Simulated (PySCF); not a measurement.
Record of a relaxation.

Cu(NCMe)(SeMe), C3H6CuNSe (singlet state).
Bonds: Cu1–N2, Cu1–Se8, N2–C3, C3–C4, Se8–C9. Hydrogens: H5, H6, H7 on C4; H10, H11, H12 on C9.

Method: PySCF, PBE0-D3(BJ)/def2-SVP geometry optimisation, gas phase; density fitting, grid level 1; the optimiser is geomeTRIC in internal coordinates, started from a GFN2-xTB structure with every atom displaced at random (about 0.03 Å). The frame can shift and turn from step to step; on so coarse a grid that alone can change the energy by a few meV, and forces under 0.02 eV/Å are noise.

Step 0: E = -114652.2742 eV, largest atomic force 5.280 eV/Å
```
atom  x, y, z in Å  |  force x, y, z in eV/Å
Cu1     0.286   -0.679   -0.790   -0.095   0.205  -2.402
N2      0.199   -0.608    0.936   -0.262  -0.024  -1.289
C3      0.190   -0.653    2.068    1.126   0.126   3.545
C4      0.386   -0.691    3.506   -5.175  -0.932  -0.484
H5      0.557   -1.722    3.806    0.412  -0.284   0.243
H6     -0.709   -0.439    3.912    2.221  -0.410  -0.379
H7      1.047    0.011    3.895    1.685   1.463   0.639
Se8     0.313   -0.651   -3.060    0.077  -0.264   0.097
C9     -0.446    1.122   -3.462    0.405  -1.022  -1.204
H10    -1.455    1.197   -3.092   -0.583   0.277   0.400
H11    -0.483    1.158   -4.578    0.044   0.173   0.597
H12     0.231    1.872   -3.089    0.146   0.693   0.237
```

Step 1: E = -114652.7592 eV, largest atomic force 1.012 eV/Å
```
atom  x, y, z in Å  |  force x, y, z in eV/Å
Cu1     0.287   -0.674   -0.859   -0.083   0.164  -0.951
N2      0.222   -0.620    0.940   -0.081  -0.150   0.997
C3      0.212   -0.663    2.097    0.335   0.124  -0.063
C4      0.311   -0.700    3.542   -0.661  -0.096  -0.090
H5      0.541   -1.725    3.864    0.246   0.033   0.038
H6     -0.669   -0.452    3.981    0.049   0.085  -0.015
H7      1.051    0.024    3.904    0.146  -0.070   0.003
Se8     0.321   -0.676   -3.121   -0.004   0.008   0.019
C9     -0.437    1.109   -3.499    0.098  -0.322  -0.033
H10    -1.452    1.202   -3.092    0.017   0.084   0.072
H11    -0.494    1.195   -4.592    0.007   0.045  -0.028
H12     0.222    1.896   -3.114   -0.069   0.096   0.050
```

Step 2: E = -114652.8037 eV, largest atomic force 0.651 eV/Å
```
atom  x, y, z in Å  |  force x, y, z in eV/Å
Cu1     0.284   -0.659   -0.890   -0.047   0.100  -0.395
N2      0.241   -0.624    0.946   -0.025  -0.118   0.640
C3      0.235   -0.664    2.104    0.071   0.066  -0.273
C4      0.287   -0.703    3.549    0.106  -0.040  -0.031
H5      0.548   -1.719    3.881    0.040   0.037   0.004
H6     -0.685   -0.438    3.980   -0.132   0.064   0.016
H7      1.047    0.008    3.908   -0.036  -0.066   0.018
Se8     0.318   -0.684   -3.145    0.025  -0.045   0.011
C9     -0.434    1.099   -3.503    0.010  -0.043   0.052
H10    -1.442    1.200   -3.076    0.019   0.019  -0.012
H11    -0.501    1.208   -4.593   -0.010   0.023  -0.025
H12     0.216    1.892   -3.109   -0.023   0.004  -0.004
```

Step 3: E = -114652.8135 eV, largest atomic force 0.203 eV/Å
```
atom  x, y, z in Å  |  force x, y, z in eV/Å
Cu1     0.283   -0.649   -0.907   -0.019   0.051  -0.101
N2      0.261   -0.632    0.953   -0.004  -0.076   0.189
C3      0.259   -0.668    2.109    0.008   0.037  -0.089
C4      0.282   -0.705    3.555    0.098   0.035   0.047
H5      0.545   -1.717    3.899   -0.039   0.001  -0.009
H6     -0.700   -0.427    3.965    0.010  -0.013  -0.024
H7      1.042   -0.001    3.931   -0.061  -0.020  -0.009
Se8     0.314   -0.689   -3.158    0.009  -0.013   0.000
C9     -0.435    1.096   -3.508   -0.011   0.038   0.035
H10    -1.439    1.204   -3.077    0.002  -0.015  -0.018
H11    -0.508    1.216   -4.598   -0.003  -0.004  -0.010
H12     0.213    1.891   -3.114    0.009  -0.021  -0.009
```

Step 4: E = -114652.8153 eV, largest atomic force 0.075 eV/Å
```
atom  x, y, z in Å  |  force x, y, z in eV/Å
Cu1     0.282   -0.643   -0.911   -0.005   0.025  -0.001
N2      0.271   -0.638    0.959    0.002  -0.050  -0.007
C3      0.273   -0.671    2.114    0.005   0.029   0.004
C4      0.283   -0.706    3.560    0.073   0.011   0.016
H5      0.536   -1.717    3.909   -0.028  -0.007  -0.006
H6     -0.704   -0.424    3.953   -0.025  -0.006   0.009
H7      1.037   -0.003    3.946   -0.022   0.002  -0.010
Se8     0.310   -0.689   -3.162    0.005  -0.011   0.004
C9     -0.436    1.096   -3.513   -0.011   0.037   0.002
H10    -1.441    1.206   -3.083   -0.001  -0.012  -0.008
H11    -0.509    1.216   -4.603    0.001  -0.005   0.002
H12     0.214    1.890   -3.119    0.006  -0.012  -0.005
```

Step 5: E = -114652.8158 eV, largest atomic force 0.057 eV/Å
```
atom  x, y, z in Å  |  force x, y, z in eV/Å
Cu1     0.281   -0.638   -0.910    0.000   0.013   0.025
N2      0.277   -0.643    0.963    0.005  -0.033  -0.046
C3      0.280   -0.673    2.118   -0.001   0.024   0.020
C4      0.285   -0.706    3.564   -0.009   0.003   0.005
H5      0.529   -1.719    3.915   -0.006  -0.004   0.000
H6     -0.706   -0.423    3.950    0.010  -0.007  -0.002
H7      1.035   -0.003    3.955    0.002   0.005  -0.001
Se8     0.309   -0.687   -3.161   -0.001   0.000   0.005
C9     -0.437    1.098   -3.518   -0.004   0.009  -0.009
H10    -1.443    1.207   -3.092    0.000  -0.004   0.000
H11    -0.507    1.214   -4.609    0.003  -0.003   0.002
H12     0.214    1.891   -3.125    0.001  -0.002   0.001
```

Step 6: E = -114652.8159 eV, largest atomic force 0.039 eV/Å
```
atom  x, y, z in Å  |  force x, y, z in eV/Å
Cu1     0.281   -0.636   -0.907    0.001   0.008   0.022
N2      0.279   -0.646    0.965    0.005  -0.022  -0.032
C3      0.282   -0.673    2.120   -0.003   0.017   0.010
C4      0.284   -0.705    3.567   -0.016  -0.006  -0.006
H5      0.525   -1.719    3.917    0.005   0.000   0.001
H6     -0.707   -0.422    3.950    0.000   0.002   0.001
H7      1.034   -0.003    3.959    0.007   0.002   0.003
Se8     0.308   -0.686   -3.159   -0.002   0.002   0.004
C9     -0.437    1.098   -3.521    0.001  -0.006  -0.008
H10    -1.444    1.207   -3.098    0.000   0.001   0.002
H11    -0.504    1.212   -4.613    0.002  -0.001   0.001
H12     0.213    1.892   -3.128   -0.002   0.003   0.002
```

Step 7: E = -114652.8160 eV, largest atomic force under 0.02 eV/Å
```
atom  x, y, z in Å  |  force x, y, z in eV/Å
Cu1     0.281   -0.635   -0.904    0.001   0.003   0.009
N2      0.280   -0.650    0.967    0.004  -0.009  -0.006
C3      0.282   -0.674    2.122   -0.005   0.008  -0.001
C4      0.283   -0.704    3.569   -0.015  -0.006  -0.007
H5      0.521   -1.718    3.920    0.008   0.003   0.002
H6     -0.708   -0.419    3.950    0.001   0.005   0.000
H7      1.033   -0.002    3.961    0.005  -0.001   0.003
Se8     0.309   -0.685   -3.155   -0.001   0.003   0.000
C9     -0.435    1.098   -3.525    0.004  -0.013  -0.002
H10    -1.445    1.206   -3.106    0.000   0.003   0.001
H11    -0.498    1.209   -4.617    0.001   0.002  -0.001
H12     0.212    1.892   -3.130   -0.003   0.004   0.002
```

Problem. Summarise the path.

Solution. The energy falls by 52.28 kJ/mol from step 0 to step 7; nine tenths of that is first reached at step 2. It falls at every step. The largest force goes from 5.280 to under 0.02 eV/Å. Among the bonds Cu1–N2 changes most, from 1.729 to 1.871 Å; the atoms move by 0.088 Å rms after alignment.

The cost below is that of the whole optimisation. Time: 1.7 min; peak memory 0.62 GiB. Hardware: one thread of an Intel Xeon Platinum 8375C at 2.90 GHz, shared host with 128 logical CPUs at a one-minute load of 56.
